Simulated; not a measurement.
All-electron atom: Dy40+ in [Ar] 3d8 (the NIST ground configuration).

All-electron calculation, Dirac Kohn-Sham, PBEsol, spin-unpolarised, spherical densities, point nucleus; open shells fill j = l - 1/2 first. Program: a radial shooting solver on a logarithmic mesh with Libxc functionals.

Energy parts (hartree):
| part | energy |
|---|---|
| total | -11063.0694 |
| kinetic | 12223.1463 |
| electron-nucleus | -25229.1782 |
| Hartree | 2133.8606 |
| exchange-correlation | -190.8982 |

Orbitals (lengths in bohr, moments of r in powers of bohr; r(max) is where P^2 peaks):
[
 {"orbital": "1s1/2", "occ.": "2", "eigenvalue (hartree)": "-2040.964", "r(max)": "0.01337"},
 {"orbital": "2s1/2", "occ.": "2", "eigenvalue (hartree)": "-397.8822", "r(max)": "0.07610"},
 {"orbital": "2p1/2", "occ.": "2", "eigenvalue (hartree)": "-382.2991", "r(max)": "0.05730"},
 {"orbital": "2p3/2", "occ.": "4", "eigenvalue (hartree)": "-352.6981", "r(max)": "0.06329"},
 {"orbital": "3s1/2", "occ.": "2", "eigenvalue (hartree)": "-137.4767", "r(max)": "0.2120"},
 {"orbital": "3p1/2", "occ.": "2", "eigenvalue (hartree)": "-130.9177", "r(max)": "0.1990"},
 {"orbital": "3p3/2", "occ.": "4", "eigenvalue (hartree)": "-124.2902", "r(max)": "0.2109"},
 {"orbital": "3d3/2", "occ.": "4", "eigenvalue (hartree)": "-113.4963", "r(max)": "0.1654"},
 {"orbital": "3d5/2", "occ.": "4", "eigenvalue (hartree)": "-112.0025", "r(max)": "0.1687"}
]

The highest occupied level is 3d5/2 at -3047.7 eV. For comparison, the ionisation energy in NIST's Atomic Spectra Database is 3098 eV (theoretical). In exact Kohn-Sham theory the highest level is minus the ionisation energy, but local and semilocal functionals leave it too shallow, through self-interaction and a potential that decays too fast; potentials with the right tail come closer.

Beside tabulated values, note that spin-unpolarised runs miss the spin-polarisation part of the exchange energy of open shells.

Time and hardware: the run behind this needed 0.11 s of wall time on one thread (processor not recorded).
